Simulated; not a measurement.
Two isomers of CH7GeNSi: A = `[GeH3][SiH]1CN1`, B = `[SiH3][GeH]1[CH2][NH]1`.

Gas-phase electronic energies from the program, PBE0-D4/def2-TZVP geometries. CBS: MP2 limit from def2 TZ/QZ plus the TZ coupled-cluster correction, frozen cores. DFT in def2-TZVPP. B3LYP here is the variant with VWN-RPA as its local correlation; programs differ in this. For Ge outer-core shells are correlated without core-valence functions, which leaves a few kJ/mol of doubt a bond. Scalar relativity is left out up to krypton.

A:

```xyz
11

Ge    0.644   -1.593    1.106
Si   -0.642    0.143    0.143
C     0.064    1.620   -0.693
N    -0.341    0.465   -1.537
H     0.649   -1.467    2.639
H     2.088   -1.499    0.592
H     0.069   -2.970    0.739
H    -2.025    0.301    0.664
H     1.128    1.840   -0.717
H    -0.560    2.512   -0.731
H    -1.075    0.649   -2.204
```

B:

Z-matrix (Å, degrees):
```
Si
Ge 1 2.352
H 1 1.486 2 111.2
H 1 1.487 2 106.4 3 -119.2
H 1 1.486 2 111.7 3 121.6
C 2 1.933 1 117.0 3 105.7
N 2 1.899 1 114.7 3 155.8
H 2 1.529 1 123.0 3 -64.7
H 6 1.088 2 117.7 1 -12.8
H 6 1.086 2 118.1 1 -155.3
H 7 1.014 2 112.9 1 0.8
```

**Question.** Which isomer does CCSD(T)/CBS put lower? Give the gap. (Best estimate.)

**Answer.** Computed: A, by 30.4 kJ/mol.

**Question.** Give E(B) − E(A) in kJ/mol with CCSD(T)/def2-TZVPP, r2SCAN-D4, HF/def2-TZVPP, B3LYP-D4, MP2/def2-TZVPP, ωB97M-V, B3LYP. (Best estimate.)

**Answer.** The program gave: CCSD(T)/def2-TZVPP 32.4, r2SCAN-D4 38.9, HF/def2-TZVPP 50.0, B3LYP-D4 39.1, MP2/def2-TZVPP 29.6, ωB97M-V 43.9, B3LYP 39.4. None reverses the order clearly.

Largest T1 diagnostic: 0.013.

In def2-TZVPP, CCSD(T) changes the Hartree–Fock value by −17.6 kJ/mol (the triples alone add −4.1 kJ/mol) and MP2 changes it by −20.4 kJ/mol. From PBE to PBE0 (25 % exact exchange), in def2-TZVPP and without D4, E(B) − E(A) moves by +5.1 kJ/mol.

Wall times of runs on species here (11 atoms): PBE0-D4/def2-TZVPP single point (2 runs), 3.6 to 3.8 s each; B3LYP-D4/def2-TZVPP single point (2 runs), 5.5 to 6 s each; r2SCAN-D4/def2-TZVPP single point (2 runs), 5.5 to 6.5 s each; wB97M-V/def2-TZVPP single point (2 runs), 13 to 15 s each; PBE0-D4/def2-TZVP relaxation (2 runs), 49 to 56 s each; CCSD(T)/def2-TZVPP single point (2 runs), 3 to 3.4 min each. They ran on 4 threads of Arm Neoverse V1. The hosts were shared, so the times are rough. The program was a development build.
